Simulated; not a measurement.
System: Te, charge 0, triplet.

Quantity: first ionisation energy (Te+ (quartet) against Te (triplet)), in eV. UHF or UKS for unpaired electrons; spin-orbit terms are left out. Correlated methods leave the cores frozen (noble-gas shells, and filled d and f shells in the p block). Past Kr the def2 sets carry scalar-relativistic core potentials. CBS(X,Y): correlation extrapolated as X^-3, Hartree-Fock from the larger set. A bracket is a step between two methods taken in the basis named. Spin-orbit terms, left out, reach several kcal/mol for Br and I, and more for heavier atoms.

CCSD(T)/CBS(def2-TZVPPD,def2-QZVPPD) + [CCSDT(Q) - CCSD(T)]/def2-QZVPPD + [CCSDTQ - CCSDT(Q)]/def2-TZVPPD gives 8.73 eV.

How far off this value is PBE/def2-TZVPD, in which direction, and how far from it are these levels: r2SCAN/def2-TZVPD, PBE0/def2-TZVPD, wB97M-V/def2-TZVPD, B2PLYP/def2-TZVPD, CCSD(T)/CBS(def2-TZVPPD,def2-QZVPPD)?

PBE gives 8.72 eV, 0.01 eV below it. Differences of the others: r2SCAN/def2-TZVPD 0.00; PBE0/def2-TZVPD -0.01; wB97M-V/def2-TZVPD 0.00; B2PLYP/def2-TZVPD -0.07; CCSD(T)/CBS(def2-TZVPPD,def2-QZVPPD) -0.01 eV. Gaps of 0.01 eV are too small to rank these levels.
